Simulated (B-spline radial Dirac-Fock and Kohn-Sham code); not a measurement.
## Subshell cross sections of Fm⁶⁺, photon energy 300 eV

System: Fm⁶⁺, configuration [Rn] 5f8.

Method: a relativistic central-field model (Hartree-Slater potential of the initial state, Latter tail, multipole expansion of the photon field, Dirac-Fock thresholds). Computed with a radial finite-basis atomic code. The asymmetry parameter β is from the dipole term alone. Kinetic energies are from the vacuum level. Open shells are spread statistically over j, without multiplet splitting.

The last column is dσ/dΩ = σ/(4π) · [1 + β P₂(cos θ)] at θ = 0° from the polarisation vector of linearly polarised light.

```
  subshell  electrons  binding (eV)  kinetic (eV)  σ (kb)      β  dσ/dΩ (kb/sr)
O4 (5d3/2)          4         249.7         50.27     137   0.68           18.3
O5 (5d5/2)          6         235.1         64.94     188  -0.18           12.3
O6 (5f5/2)       3.43         96.95         203.1    53.5  -0.92          0.361
O7 (5f7/2)       4.57         94.55         205.4    85.1  -0.81           1.28
   P1 (6s)          2         150.8         149.2    26.2   0.21           2.51
P2 (6p1/2)          2         120.7         179.3    29.2   0.43           3.32
P3 (6p3/2)          4         100.7         199.3    72.7  -0.17           4.82
```

Branching ratios of the spin-orbit partners (statistical value in brackets): 5d 1.37 (1.50), 5f 1.59 (1.33), 6p 2.49 (2.00).
